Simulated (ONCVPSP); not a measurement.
## Pseudopotential generation for C: ONCV, LDA (Perdew-Wang 92), scalar-relativistic.

Input for ONCVPSP 4.0.1:

```
# ATOM AND REFERENCE CONFIGURATION
# atsym  z   nc   nv     iexc    psfile
  C 6.00    1    2  -001012      upf
#
#   n    l    f
    1    0    2.00
    2    0    2.00
    2    1    2.00
#
# PSEUDOPOTENTIAL AND OPTIMIZATION
# lmax
    2
#
#   l,   rc,      ep,       ncon, nbas, qcut
    0    0.40    0.00    4    8   17.50
    1    3.05    0.00    4    8    4.50
    2    2.45    0.04    3    6    3.80
#
# LOCAL POTENTIAL
# lloc, lpopt,  rc(5),   dvloc0
    4    5    0.30    0.00
#
# VANDERBILT-KLEINMAN-BYLANDER PROJECTORs
# l, nproj, debl
    0    2    0.80
    1    2    2.20
    2    2    2.30
#
# MODEL CORE CHARGE
# icmod, fcfact, rcfact
    1    0.45    0.00
#
# LOG DERIVATIVE ANALYSIS
# epsh1, epsh2, depsh
   -2.00    5.00    0.02
#
# OUTPUT GRID
# rlmax, drl
    6.00    0.01
#
# TEST CONFIGURATIONS
# ncnf
    4
# nvcnf
#   n    l    f
    2
    2    0    2.00
    2    1    1.00
#
    2
    2    0    2.00
    2    1    0.00
#
    2
    2    0    1.00
    2    1    0.00
#
    2
    2    0    2.00
    2    1    1.50
#
```

Command:

```bash
oncvpsp.x < C.dat > C.out
```

Resulting log (shortened: citation, most of the input echo, consistency checks and plot data are left out):

```
ONCVPSP  (Optimized Norm-Conservinng Vanderbilt PSeudopotential)
scalar-relativistic version 4.0.1

#   n    l    f        energy (Ha)
    1    0    2.00    -9.9519690E+00
    2    0    2.00    -5.0123527E-01
    2    1    2.00    -1.9902925E-01

Reference configufation results
  iterations    22
  all-electron total energy (Ha)   -3.74405939D+01

Begin loop to  construct optimized pseudo wave functions
and semi-local pseudopoentials for all angular momenta

   Wellstate for l =  0  n =  3
     eigenvalue =   0.2988
     asymptotic potential =   0.7988
     half-point radius =  5.2773

Calculating optimized projector #   1

 for l=   0

    Fraction of norm inside rc  0.023746
    Optimizing pswf for qcut=  17.53 a_B^-1,  ecut= 153.57 Ha
    Residual kinetic energy error=  7.10D-03 Ha
 ERROR pspot:  first pseudo wave function has node,          program will stop
 ERROR pspot: try changing psp parameters for this l
```

The run stopped because the optimised pseudo-wave of the first projector has a node, so the radial equation cannot be inverted for a potential.

The run took about 0.46 s on one core of a shared server CPU.
